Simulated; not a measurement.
The numbers below are computed, except where a source is named.
Species: neutral potassium. Configuration: [Ar] 4s1. Code: a radial shooting solver on a logarithmic mesh with Libxc functionals. Model: scalar-relativistic Kohn-Sham, AM05, spin-polarised, spherical densities, finite nucleus; open shells are filled with parallel spins first; Fermi nuclear charge, rms radius 3.4349 fm.

Local quantities along the radius. ELF = 1/(1 + alpha^2) is the electron localisation function; alpha = (tau - tau_W)/tau_unif compares the Pauli kinetic energy density with that of the uniform gas (summed over spins); s = |grad rho|/(2 (3 pi^2)^(1/3) rho^(4/3)) is the reduced gradient; -r V(r) is the screened charge that the Kohn-Sham potential of spin up presents (atomic units). tau is taken from the large components.

r (bohr),ELF,alpha,s,-r V(r)
0.004577,1.000,0.01332,0.4295,18.73
0.006056,1.000,0.01422,0.4275,18.64
0.008013,1.000,0.01561,0.4305,18.52
0.01052,1.000,0.01769,0.4384,18.37
0.01392,1.000,0.02105,0.4526,18.17
0.01827,0.999,0.02638,0.4737,17.91
0.02417,0.999,0.03592,0.5056,17.57
0.03198,0.997,0.05408,0.5514,17.13
0.04198,0.992,0.09105,0.6140,16.60
0.05554,0.968,0.1815,0.7001,15.94
0.07348,0.848,0.4227,0.7958,15.13
0.09646,0.500,0.9994,0.8223,14.19
0.1276,0.256,1.706,0.6203,13.08
0.1689,0.366,1.317,0.3383,11.87
0.2216,0.683,0.6813,0.3133,10.56
0.2933,0.842,0.4332,0.4606,9.164
0.3849,0.830,0.4531,0.7044,7.816
0.5093,0.447,1.113,1.019,6.450
0.6739,0.104,2.932,0.6884,5.110
0.8846,0.488,1.024,0.2345,4.067
1.17,0.863,0.3984,0.4436,3.022
1.549,0.854,0.4131,0.7870,2.140
2.033,0.631,0.7649,1.292,1.484
2.689,0.146,2.414,1.857,1.019
3.558,0.214,1.918,1.250,0.8093
4.671,0.944,0.2429,1.131,0.7687
6.18,0.999,0.02316,2.020,0.6041
8.112,1.000,0.002321,3.966,0.4177
10.73,1.000,0.0001676,9.340,0.2769
14.2,1.000,6.968e-06,28.31,0.1759

On this mesh the ELF has minima near r = 0.13, 0.67, 3.1 bohr, which separate the shells, and maxima near 0.34 (0.86), 1.3 (0.88).

Self-consistent cycle (total energy in hartree, residual of the potential): 1: -600.640633, 1e+00; 2: -600.677973, 8e-01; 3: -600.708135, 4e-02; 4: -600.708417, 8e-03; 5: -600.708421, 1e-03; 6: -600.708422, 2e-04; 7: -600.708423, 7e-05; 8: -600.708423, 3e-06; 9: -600.708423, 5e-07; 10: -600.708423, 2e-07; 11: -600.708423, 6e-08; 12: -600.708423, 6e-09; 13: -600.708423, 4e-09.

Timing: the calculation behind this took 0.11 s of wall time on one thread (processor not recorded).
